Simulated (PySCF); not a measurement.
PySCF was given this input:
```python
from pyscf import gto, scf, dft, solvent

mol = gto.M(
    atom='''
C     0.000000    0.000000    0.000000
H    -0.029199    1.102235   -0.007533
H     0.969176   -0.525803    0.007720
H    -0.939977   -0.576432   -0.000187
''',
    basis='6-31+g*',
    charge=1,
    spin=0,
    verbose=4,
)

mf = dft.RKS(mol)
mf.xc = 'pbe0'
mf = mf.PCM()
mf.with_solvent.method = 'IEF-PCM'
mf.with_solvent.eps = 2.3741
mf.with_solvent.r_probe = 0.5
mf.kernel()
mf.analyze()
```

### Question
Estimate the total energy that PBE0/6-31+G*, IEF-PCM(toluene) (PySCF) returns for this input.

### Answer
-39.4773 Eh

### Question
Give the number of basis functions at the level PBE0/6-31+G*, IEF-PCM(toluene).

### Answer
24

### Question
Predict the HOMO-LUMO gap from PBE0/6-31+G*, IEF-PCM(toluene).

### Answer
8.74 eV

### Question
Estimate the nuclear repulsion energy that PBE0/6-31+G*, IEF-PCM(toluene) returns for this input.

### Answer
9.4697 Eh

### Question
Predict the HOMO energy from PBE0/6-31+G*, IEF-PCM(toluene).

### Answer
-18.42 eV
